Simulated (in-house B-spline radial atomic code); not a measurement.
Ionising the neptunium ion Np⁴⁺ with different functionals

Computed with an all-electron radial atomic-structure program (B-spline basis): four-component Dirac-Coulomb Hamiltonian, Fermi nucleus of rms radius 5.74355 fm, spin-restricted, spherical fractional occupations for the functionals. The ionisation energy is the difference of two self-consistent energies, [Rn] 5f3 → [Rn] 5f2, without Breit or QED terms; ε is the level of the shell that loses the electron (mean over j). The electron is taken from both j subshells in proportion to 2j + 1, so the result is a j average, not the step between ground levels.

Hybrids are left out here: with spherical fractional occupations of an open shell their exact exchange keeps a self-interaction that integer-occupation calculations don't have.

| method | rung | ΔSCF (eV) | -ε(5f) (eV) |
| --- | --- | --- | --- |
| LDA VWN5 | LDA | 49.23 | 41.48 |
| relativistic LDA | LDA | 49.41 | 41.65 |
| LDA PW92 | LDA | 49.22 | 41.47 |
| LDA exchange-only | LDA | 47.45 | 39.75 |
| PBE | GGA | 48.96 | 41.22 |
| PBEsol | GGA | 49.01 | 41.26 |
| BLYP | GGA | 48.71 | 40.98 |
| RPBE | GGA | 48.91 | 41.17 |
| PW91 | GGA | 49.03 | 41.29 |
| BP86 | GGA | 49.05 | 41.31 |
| AM05 | GGA | 49.03 | 41.28 |
| OLYP | GGA | 49.32 | 41.53 |

(1) How do they compare with the NIST value?

Answers

(1) NIST lists 48 eV ± 1.9 (tabulated theory, ground level to ground level). Errors run from -0.55 to +1.41 eV; all lie within about twice that uncertainty, so the table can't rank the methods.

Timing: 12 timed runs behind this took 2.1 to 2.4 s of wall time each (median 2.2 s), on one thread (processor not recorded).
